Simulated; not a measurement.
Pa2+, 89 electrons, occupied as [Rn] 5f0.5 6d1 7s1.5 (fractional occupations, a model configuration).

Calculated with a radial shooting solver on a logarithmic mesh with Libxc functionals: scalar-relativistic Kohn-Sham, PBEsol, spin-polarised, spherical densities, finite nucleus; open shells are filled with parallel spins first (spin-orbit coupling, left out, can overturn this in heavy ions); Fermi nuclear charge, rms radius 5.6995 fm.

Energy parts (eV):
part                       energy
total                  -739689.41
kinetic                 864875.68
electron-nucleus      -1866222.54
Hartree                 274038.79
exchange-correlation    -12381.35

Orbitals (lengths in bohr, moments of r in powers of bohr; r(90%) holds 90 % of the orbital's charge):
| orbital | occ. | eigenvalue (eV) | <r> | <r^4> | r(90%) |
|---|---|---|---|---|---|
| 1s up | 1 | -112874.4 | 0.01388 | 2.079e-07 | 0.0257 |
| 1s down | 1 | -112874.4 | 0.01388 | 2.079e-07 | 0.0257 |
| 2s up | 1 | -21038.09 | 0.05829 | 0.00002863 | 0.0910 |
| 2s down | 1 | -21038.06 | 0.05829 | 0.00002863 | 0.0910 |
| 2p up | 3 | -17561.74 | 0.05413 | 0.00002575 | 0.0885 |
| 2p down | 3 | -17561.71 | 0.05413 | 0.00002575 | 0.0885 |
| 3s up | 1 | -5308.884 | 0.1504 | 0.001011 | 0.221 |
| 3s down | 1 | -5308.827 | 0.1503 | 0.001011 | 0.221 |
| 3p up | 3 | -4340.526 | 0.1543 | 0.001195 | 0.231 |
| 3p down | 3 | -4340.467 | 0.1543 | 0.001195 | 0.231 |
| 3d up | 5 | -3482.630 | 0.1403 | 0.0009213 | 0.217 |
| 3d down | 5 | -3482.576 | 0.1403 | 0.0009213 | 0.217 |
| 4s up | 1 | -1359.348 | 0.3261 | 0.02058 | 0.466 |
| 4s down | 1 | -1359.294 | 0.3261 | 0.02058 | 0.466 |
| 4p up | 3 | -1042.638 | 0.3507 | 0.02844 | 0.506 |
| 4p down | 3 | -1042.589 | 0.3507 | 0.02844 | 0.506 |
| 4d up | 5 | -718.0482 | 0.3643 | 0.03595 | 0.539 |
| 4d down | 5 | -717.9927 | 0.3643 | 0.03594 | 0.539 |
| 4f up | 7 | -372.1908 | 0.3622 | 0.04250 | 0.562 |
| 4f down | 7 | -372.1182 | 0.3622 | 0.04248 | 0.562 |
| 5s up | 1 | -317.2460 | 0.6817 | 0.3778 | 0.962 |
| 5s down | 1 | -317.0203 | 0.6815 | 0.3774 | 0.962 |
| 5p up | 3 | -219.7635 | 0.7666 | 0.6204 | 1.09 |
| 5p down | 3 | -219.4850 | 0.7664 | 0.6194 | 1.09 |
| 5d up | 5 | -115.5827 | 0.9016 | 1.282 | 1.31 |
| 5d down | 5 | -115.2365 | 0.9009 | 1.278 | 1.31 |
| 6s up | 1 | -65.7735 | 1.480 | 8.441 | 2.09 |
| 6s down | 1 | -65.1818 | 1.476 | 8.339 | 2.09 |
| 6p up | 3 | -41.2515 | 1.787 | 18.59 | 2.56 |
| 6p down | 3 | -40.4970 | 1.779 | 18.22 | 2.54 |
| 5f up | 0.5 | -22.6738 | 1.403 | 10.90 | 2.22 |
| 5f down | 0 | -22.1030 | 1.391 | 10.45 | 2.19 |
| 6d up | 1 | -17.9058 | 2.560 | 85.26 | 3.76 |
| 7s up | 1 | -17.3279 | 3.343 | 215.3 | 4.71 |
| 6d down | 0 | -16.9010 | 2.561 | 87.15 | 3.78 |
| 7s down | 0.5 | -16.3411 | 3.388 | 229.6 | 4.79 |

The highest occupied level is 7s down at -16.341 eV. The configuration is held as typed, so some empty levels lie below it. Spin moment in Bohr magnetons: 2. The spin density at the nucleus is 114.2 e/bohr^3 (1s 0.4, 2s -0.4, 3s -0.9, 4s 1.1, 5s -4.5, 6s -7.9, 7s 126.6). Summed over all electrons, <r^2> = 73.05 bohr^2, which gives a Langevin (diamagnetic) susceptibility term of -57.9 x 10^-6 cm^3/mol. The density falls to 0.001 e/bohr^3 at r = 4.65 bohr.

Run time: the run behind this needed 0.43 s (wall time) on one thread (processor not recorded).
